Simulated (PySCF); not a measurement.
Worked example for 2-fluoronaphthalene: ionisation energy to the radical cation

Structure: `Fc1ccc2ccccc2c1` (C10H7F).

Level of theory: ωB97X-D3(BJ)/ma-def2-SVP single points in PySCF, grid level 2; every species was optimised with PBE0-D3(BJ)/def2-SVP. The prefix ma- adds one diffuse s and one diffuse p function on all atoms but H. Zero-point energies come from unscaled GFN2-xTB harmonic frequencies. These were taken at the GFN2-xTB minima.

| state | structure | E / Eh |
| --- | --- | --- |
| parent | parent | -484.981724 |
| radical cation | parent | -484.673197 |
| radical cation | radical cation | -484.677792 |
| parent | radical cation | -484.975847 |

Zero-point energy of the radical cation less that of the parent: -0.065 eV. 1 Eh = 27.2114 eV.

Q: Work out the vertical and adiabatic ionisation energy.

A: Vertical: (-484.673197) − (-484.981724) = 0.308527 Eh = 8.40 eV. Adiabatic: 0.303932 Eh = 8.270 eV, and 8.21 eV with zero-point energy.

Q: And the inner reorganisation energy of self-exchange?

A: The radical cation relaxes by 125.0 meV and the parent by 159.9 meV, so λ = 285 meV.

Note: ma-def2-SVP is a small basis, whose errors can reach tens of kJ/mol.

Cost: 5 timed runs behind this (inputs of 18 atoms) took 20 s to 7.1 min of wall time each (median 54 s), on one thread of Arm Neoverse V1. The hosts were shared, so the times are rough.
